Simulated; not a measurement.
A set of 12 reactions (redistribution), with CCSD(T)/CBS values in kJ/mol:

| reaction | ΔE |
| --- | --- |
| `F[SiH2][AlH][Cl]` + `[CH3][SnH3]` → `F[SiH2][SnH3]` + `[CH3][AlH][Cl]` | -46.8 |
| `C=CB(C)[SiH3]` + `CCC[TeH]` → `CCB(C)[SiH3]` + `C=CC[TeH]` | 12.1 |
| `F[CH2][GaH][SnH3]` + `O[Si]1(S)CO1` → `O[Si]1([SnH3])CO1` + `F[CH2][GaH][SH]` | -3.0 |
| `C=N[SiH2][GeH3]` + `C=C(Br)N[SiH3]` → `C=N[SiH2]N[SiH3]` + `C=[C]([GeH3])Br` | -86.3 |
| `FC(F)(F)[SiH2]Cl` + `F[Si](F)(Cl)O[SiH3]` → `F[Si](F)(Cl)O[SiH2]Cl` + `FC(F)(F)[SiH3]` | -17.8 |
| `[SiH3]C(Cl)[TeH]` + `[NH2][Al]([F])[F]` → `[NH2][Al]([F])[TeH]` + `FC([SiH3])Cl` | 135.8 |
| `[GeH3][CH]1CO1` + `OC(=S)O[SiH3]` → `OC(=S)[O][GeH3]` + `[SiH3]C1CO1` | 53.7 |
| `F[CH2][GaH][SnH3]` + `[SH][GaH2]` → `F[CH2][GaH][SH]` + `[GaH2][SnH3]` | 1.7 |
| `S[SiH2][GeH3]` + `C[N](C)[In]([F])[SH]` → `F[SiH](S)[GeH3]` + `C[N](C)[InH][SH]` | -75.1 |
| `C[SiH](O)C(N)=O` + `OBN[SiH3]` → `C[SiH](O)BO` + `NC(=O)N[SiH3]` | 136.9 |
| `C[O][SnH]([F])[Cl]` + `CB(C)O[SiH3]` → `C[O][SnH]([Cl])[O][SiH3]` + `CB(C)F` | -5.5 |
| `B[SiH](N)P` + `Cl[SiH2][SeH]` → `P[SiH2][SeH]` + `B[SiH](N)Cl` | -6.4 |

Calculated with an electronic-structure code (gas phase, PBE0-D4/def2-TZVP geometries, no zero-point term in ΔE). CCSD(T)/CBS is the MP2 limit (def2-TZVPP, def2-QZVPP) plus CCSD(T) − MP2 in def2-TZVPP, frozen cores. This one scheme is used for every species. DFT in def2-TZVPP. B3LYP here is the variant with VWN-RPA as its local correlation; programs differ in this. def2 core potentials past Kr. For Br, Ga, Ge, In, Se, Sn, Te outer-core shells are correlated without core-valence functions, which leaves a few kJ/mol of doubt a bond. Scalar relativity is left out up to krypton. Each species was taken in one conformer, which may not be the lowest. Close contacts that the SMILES don't draw, and that count in the energies: Cl···B 2.18 Å in `B[SiH](N)Cl`.

**Question.** Give the mean, mean absolute and largest difference (level minus CCSD(T)/CBS, kJ/mol) for: PBE-D4, r2SCAN-D4, PBE0-D4, ωB97X-V, PBE, r2SCAN, PBE0, B3LYP, HF/def2-TZVPP, SCS-MP2/def2-TZVPP, SCS-MP2/def2-QZVPP, HF/CBS(def2), MP2/CBS(def2), CCSD/CBS(def2). (Best estimate.)

**Answer.** The program gave:
```json
{"level": "PBE-D4", "mean": "-0.7", "mean absolute": "8.0", "largest": "33.6"}
{"level": "r2SCAN-D4", "mean": "-1.5", "mean absolute": "5.7", "largest": "-20.2"}
{"level": "PBE0-D4", "mean": "-1.5", "mean absolute": "6.4", "largest": "25.0"}
{"level": "ωB97X-V", "mean": "-2.5", "mean absolute": "5.1", "largest": "-21.7"}
{"level": "PBE", "mean": "-0.8", "mean absolute": "8.7", "largest": "33.8"}
{"level": "r2SCAN", "mean": "-1.4", "mean absolute": "5.8", "largest": "-21.3"}
{"level": "PBE0", "mean": "-1.5", "mean absolute": "6.9", "largest": "-29.0"}
{"level": "B3LYP", "mean": "-1.4", "mean absolute": "5.7", "largest": "-22.1"}
{"level": "HF/def2-TZVPP", "mean": "-4.9", "mean absolute": "7.8", "largest": "-29.6"}
{"level": "SCS-MP2/def2-TZVPP", "mean": "-0.7", "mean absolute": "2.4", "largest": "-7.4"}
{"level": "SCS-MP2/def2-QZVPP", "mean": "0.2", "mean absolute": "2.4", "largest": "-8.0"}
{"level": "HF/CBS(def2)", "mean": "-4.4", "mean absolute": "7.4", "largest": "-24.9"}
{"level": "MP2/CBS(def2)", "mean": "1.3", "mean absolute": "3.0", "largest": "14.0"}
{"level": "CCSD/CBS(def2)", "mean": "-0.5", "mean absolute": "1.1", "largest": "2.4"}
```

The largest T1 diagnostic in the set is 0.016, for `OC(=S)O[SiH3]` (customary mark 0.02).

CCSD(T)/CBS is a level of theory with its own doubt, and the functionals carry their triple-zeta basis error, so these figures describe this set and don't rank the functionals.

Wall-clock times of runs on species here (5 to 16 atoms): PBE-D4/def2-TZVPP single point (46 runs), 0.8 to 6.5 s each on 2 to 4 threads, plus one NVIDIA H100 GPU for 5 of the runs; r2SCAN-D4/def2-TZVPP single point (46 runs), 1.3 to 13 s each on 2 to 4 threads, plus one NVIDIA H100 GPU for 5 of the runs; wB97X-V/def2-TZVPP single point (46 runs), 2 to 21 s each on 2 to 4 threads, plus one NVIDIA H100 GPU for 5 of the runs; PBE0-D4/def2-TZVP relaxation (46 runs), 4.8 s to 5 min each on 2 to 4 threads, plus one NVIDIA H100 GPU for 5 of the runs; CCSD(T)/def2-QZVPP single point, 76 s on one NVIDIA H100 GPU, with 3 threads; CCSD(T)/def2-TZVPP single point (46 runs), 4.3 s to 10 min each on 2 to 4 threads, plus one NVIDIA H100 GPU for 5 of the runs. They ran on various AMD EPYC, Arm Neoverse and Intel Xeon processors (where recorded). Some hosts and some GPUs were shared, so the times are rough. The program was a development build.
